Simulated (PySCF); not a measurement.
Computed NMR parameters against published values

Numbering as in the mapped SMILES `[Cl:1][c:2]1[cH:3][cH:4][cH:5][n:6][cH:7]1`; H(Xn) means a hydrogen on atom n.

In vacuum, relativity neglected, single conformer. σ from GIAO-PBE0/pcSseg-1; geometry: GFN2-xTB; PySCF 2.14.0 with density-fitted response routines.

Reference values: estimated from measurements, as parent shift plus tabulated substituent increment (solution, not stated per compound (mostly CDCl3 or CCl4); Pretsch, Buehlmann, Badertscher, Structure Determination of Organic Compounds, 4th ed. (2009)).
```tsv
atoms	quantity	reference	computed	computed, scaled
C7	δ $^{13}$C	149.5	155.4	149.2
C5	δ $^{13}$C	148.4	153.1	147.0
C3	δ $^{13}$C	135.5	142.3	136.5
C2	δ $^{13}$C	131.8	143.4	132.1
C4	δ $^{13}$C	124.3	129.1	123.7
H(C7)	δ $^{1}$H	8.68	8.91	8.49
H(C5)	δ $^{1}$H	8.54	8.79	8.39
H(C3)	δ $^{1}$H	7.62	7.86	7.51
H(C4)	δ $^{1}$H	7.30	7.39	7.06
```

Computed shifts are σ(ref) − σ with the named reference compound (TMS for H and C) calculated as an isolated molecule at the same level. The measured values may be among those fitted. Empirical linear scaling, fitted to shifts measured mostly in CDCl3 for H and C (δ vs TMS): $^{13}$C: δ = 179.97 − 0.974σ -5.5 per attached Cl (rms 2.1 ppm, 958 shifts, 2.3 ppm with the 13 outliers that the fit left out); $^{1}$H: δ = 30.01 − 0.943σ (rms 0.17 ppm, 504 shifts, 0.18 ppm with the 4 outliers that the fit left out). A few per cent of atoms miss by over 2 rms, more outside the fitted compound classes.

Question: How far are the unscaled $^{13}$C shifts from the references?

Answer: Mean signed difference +6.76 ppm, mean absolute 6.76 ppm over 5 comparisons; the largest is +11.6 ppm at C2 (aromatic carbon bearing chlorine).

Question: How far are the unscaled $^{1}$H shifts from the references?

Answer: Mean signed difference +0.20 ppm, mean absolute 0.20 ppm over 4 comparisons; the largest is +0.25 ppm at H(C5) (hydrogen on an aromatic CH next to a ring nitrogen).

Carbons that carry Cl, above all several Cl atoms, come out too deshielded, partly because spin–orbit coupling is missing.

The PBE0/pcSseg-1 NMR shielding run behind this (11 atoms in its input) needed 16 s on one thread (processor not recorded).
